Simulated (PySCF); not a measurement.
Cl3Sc, charge +1, doublet, geometry from GFN2-xTB (such geometries of metal compounds can be far from the true shape) (the multiplicity is a formal guess). Base run: PBE0/6-31G (PySCF).

PySCF was given this input:
```python
from pyscf import gto, scf, dft

mol = gto.M(
    atom='''
Sc    0.18303040    0.53236752    0.34066617
Cl    1.92153219   -0.53895126   -0.71348415
Cl   -0.81554359   -1.09276061    1.62252178
Cl   -1.33208497    0.97408141   -1.32986055
''',
    basis='6-31g',
    charge=1,
    spin=1,
    verbose=4,
)

mf = dft.UKS(mol)
mf.xc = 'pbe0'
mf.kernel()
```

Variants of this job, named by their change:

```json
[
 {"change": "base", "ΔE vs base (kcal/mol)": "0.000", "<S^2>": "0.767", "SCF cycles": "11", "outcome": "converged"},
 {"change": "charge = 1; multiplicity = 4", "ΔE vs base (kcal/mol)": "99.5", "<S^2>": "3.758", "SCF cycles": "40", "outcome": "converged"},
 {"change": "charge = 2; multiplicity = 3", "ΔE vs base (kcal/mol)": "386.0", "<S^2>": "2.039", "SCF cycles": "33", "outcome": "converged"},
 {"change": "charge = 1; multiplicity = 6; reference = restricted open-shell", "ΔE vs base (kcal/mol)": "-", "<S^2>": "-", "SCF cycles": "50", "outcome": "not converged"},
 {"change": "charge = 2; multiplicity = 3; reference = restricted open-shell", "ΔE vs base (kcal/mol)": "388.2", "<S^2>": "2.000", "SCF cycles": "48", "outcome": "converged"},
 {"change": "charge = 1; multiplicity = 6", "ΔE vs base (kcal/mol)": "-", "<S^2>": "-", "SCF cycles": "50", "outcome": "not converged"},
 {"change": "charge = 2; multiplicity = 1", "ΔE vs base (kcal/mol)": "407.4", "<S^2>": "0.000", "SCF cycles": "11", "outcome": "converged"},
 {"change": "charge = 0; multiplicity = 1", "ΔE vs base (kcal/mol)": "-253.2", "<S^2>": "0.000", "SCF cycles": "9", "outcome": "converged"},
 {"change": "reference = restricted open-shell", "ΔE vs base (kcal/mol)": "1.10", "<S^2>": "0.750", "SCF cycles": "13", "outcome": "converged"},
 {"change": "charge = 3; multiplicity = 2", "ΔE vs base (kcal/mol)": "904.1", "<S^2>": "1.755", "SCF cycles": "43", "outcome": "converged"}
]
```

Open shells are given as the SCF converged; they aren't shown to be the lowest states, and a large step between rows can be another state.

All states are at the same geometry, so the differences are vertical. Another spin state of an ion may lie lower. Anions depend strongly on diffuse functions, and one that lies above the neutral species isn't bound at this level. A row whose <S^2> is well above S(S+1) is a mixture of spin states.
